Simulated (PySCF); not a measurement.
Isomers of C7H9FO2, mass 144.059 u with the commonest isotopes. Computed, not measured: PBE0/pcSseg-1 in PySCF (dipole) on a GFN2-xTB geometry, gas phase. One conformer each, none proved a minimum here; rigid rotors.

Task: Order these by radius of gyration √(Σ m r²/M), smallest first.
A. `[CH3:1][O:2][C:3](=[O:4])[CH2:5][C:6]#[C:7][C@H:8]([CH3:9])[F:10]` with C1–O2–C3–O4 -1°, O2–C3–C5–C6 -86°
B. `[CH3:1][CH:2]=[C:3]=[CH:4][C@@H:5]([F:6])[O:7][C:8]([CH3:9])=[O:10]` with C3–C4–C5–F6 111°, C4–C5–O7–C8 147°, C5–O7–C8–C9 174°
C. `[CH:1]#[C:2][C@@H:3]1[CH2:4][O:5][C@@H:6]([F:7])[O:8][C@@H:9]1[CH3:10]` with C2–C3–C4–O5 -68°, C3–C4–O5–C6 -53°, C4–O5–C6–F7 -70°, O5–C6–O8–C9 -54°
D. `[CH2:1]=[CH:2][C@@:3]1([O:4][CH3:5])[CH2:6][C@H:7]1[C:8](=[O:9])[F:10]` with C1–C2–C3–O4 16°, C2–C3–O4–C5 77°, C6–C7–C8–O9 22°
E. `[CH3:1][C@H:2]1[CH:3]=[CH:4][O:5][C:6]([O:7][CH2:8][F:9])=[CH:10]1` with O5–C6–O7–C8 -3°, C6–O7–C8–F9 -179°
F. `[CH3:1][CH2:2][C:3]1=[C:4]([CH2:5][F:6])[O:7][CH:8]=[CH:9][O:10]1` with C1–C2–C3–C4 96°, C3–C4–C5–F6 -58°

Result: C (2.027 Å), F (2.125 Å), D (2.232 Å), E (2.415 Å), B (2.678 Å), A (2.785 Å).

Task: Order these by out-of-plane moment Σ m c² = (Ia + Ib − Ic)/2, smallest first.
A. `[CH3:1][C@H:2]1[CH:3]=[CH:4][O:5][C:6]([O:7][CH2:8][F:9])=[CH:10]1` with O5–C6–O7–C8 -3°, C6–O7–C8–F9 -179°
B. `[CH2:1]=[CH:2][C@@:3]1([O:4][CH3:5])[CH2:6][C@H:7]1[C:8](=[O:9])[F:10]` with C1–C2–C3–O4 16°, C2–C3–O4–C5 77°, C6–C7–C8–O9 22°
C. `[CH3:1][CH2:2][C:3]1=[C:4]([CH2:5][F:6])[O:7][CH:8]=[CH:9][O:10]1` with C1–C2–C3–C4 96°, C3–C4–C5–F6 -58°
D. `[CH3:1][O:2][C:3](=[O:4])[CH2:5][C:6]#[C:7][C@H:8]([CH3:9])[F:10]` with C1–O2–C3–O4 -1°, O2–C3–C5–C6 -86°
E. `[CH3:1][CH:2]=[C:3]=[CH:4][C@@H:5]([F:6])[O:7][C:8]([CH3:9])=[O:10]` with C3–C4–C5–F6 111°, C4–C5–O7–C8 147°, C5–O7–C8–C9 174°
F. `[CH:1]#[C:2][C@@H:3]1[CH2:4][O:5][C@@H:6]([F:7])[O:8][C@@H:9]1[CH3:10]` with C2–C3–C4–O5 -68°, C3–C4–O5–C6 -53°, C4–O5–C6–F7 -70°, O5–C6–O8–C9 -54°

Result: A (18.71 u·Å²), C (31.86 u·Å²), D (48.61 u·Å²), F (64.30 u·Å²), E (67.83 u·Å²), B (70.62 u·Å²).

Task: Order these by rotational constant A, smallest first.
A. `[CH2:1]=[CH:2][C@@:3]1([O:4][CH3:5])[CH2:6][C@H:7]1[C:8](=[O:9])[F:10]` with C1–C2–C3–O4 16°, C2–C3–O4–C5 77°, C6–C7–C8–O9 22°
B. `[CH3:1][C@H:2]1[CH:3]=[CH:4][O:5][C:6]([O:7][CH2:8][F:9])=[CH:10]1` with O5–C6–O7–C8 -3°, C6–O7–C8–F9 -179°
C. `[CH3:1][CH:2]=[C:3]=[CH:4][C@@H:5]([F:6])[O:7][C:8]([CH3:9])=[O:10]` with C3–C4–C5–F6 111°, C4–C5–O7–C8 147°, C5–O7–C8–C9 174°
D. `[CH3:1][CH2:2][C:3]1=[C:4]([CH2:5][F:6])[O:7][CH:8]=[CH:9][O:10]1` with C1–C2–C3–C4 96°, C3–C4–C5–F6 -58°
E. `[CH:1]#[C:2][C@@H:3]1[CH2:4][O:5][C@@H:6]([F:7])[O:8][C@@H:9]1[CH3:10]` with C2–C3–C4–O5 -68°, C3–C4–O5–C6 -53°, C4–O5–C6–F7 -70°, O5–C6–O8–C9 -54°
F. `[CH3:1][O:2][C:3](=[O:4])[CH2:5][C:6]#[C:7][C@H:8]([CH3:9])[F:10]` with C1–O2–C3–O4 -1°, O2–C3–C5–C6 -86°

Result: D (1770 MHz), E (2055 MHz), A (2272 MHz), F (2774 MHz), C (2968 MHz), B (3330 MHz).

```json
{"SMILES": "C#C[C@@H]1CO[C@@H](F)O[C@@H]1C", "point group": "C1", "Ia (u·Å²)": "245.94", "Ib (u·Å²)": "410.05", "Ic (u·Å²)": "527.39", "κ": "-0.50", "μa (D)": "1.79", "μb (D)": "0.28", "μc (D)": "1.43"}
{"SMILES": "C=C[C@@]1(OC)C[C@H]1C(=O)F", "point group": "C1", "Ia (u·Å²)": "222.42", "Ib (u·Å²)": "566.01", "Ic (u·Å²)": "647.20", "κ": "-0.85", "μa (D)": "3.56", "μb (D)": "1.37", "μc (D)": "1.04"}
{"SMILES": "CC=C=C[C@@H](F)OC(C)=O", "point group": "C1", "Ia (u·Å²)": "170.30", "Ib (u·Å²)": "931.03", "Ic (u·Å²)": "965.68", "κ": "-0.98", "μa (D)": "1.07", "μb (D)": "1.30", "μc (D)": "1.77"}
{"SMILES": "C[C@H]1C=COC(OCF)=C1", "point group": "C1", "Ia (u·Å²)": "151.79", "Ib (u·Å²)": "707.08", "Ic (u·Å²)": "821.45", "κ": "-0.93", "μa (D)": "2.15", "μb (D)": "1.88", "μc (D)": "0.16"}
{"SMILES": "COC(=O)CC#C[C@H](C)F", "point group": "C1", "Ia (u·Å²)": "182.20", "Ib (u·Å²)": "984.10", "Ic (u·Å²)": "1069.08", "κ": "-0.96", "μa (D)": "0.61", "μb (D)": "0.09", "μc (D)": "0.21"}
{"SMILES": "CCC1=C(CF)OC=CO1", "point group": "C1", "Ia (u·Å²)": "285.54", "Ib (u·Å²)": "396.85", "Ic (u·Å²)": "618.69", "κ": "-0.04", "μa (D)": "0.82", "μb (D)": "0.17", "μc (D)": "0.64"}
```

Time and hardware: 6 timed runs behind this (PBE0/pcSseg-1 NMR shielding; inputs of 19 atoms) took 39 s to 2 min of wall time each (median 46 s), on one thread of Intel Xeon Platinum 8259CL or Intel Xeon at 2.5 GHz (where recorded). Some hosts were shared, so the times are rough.
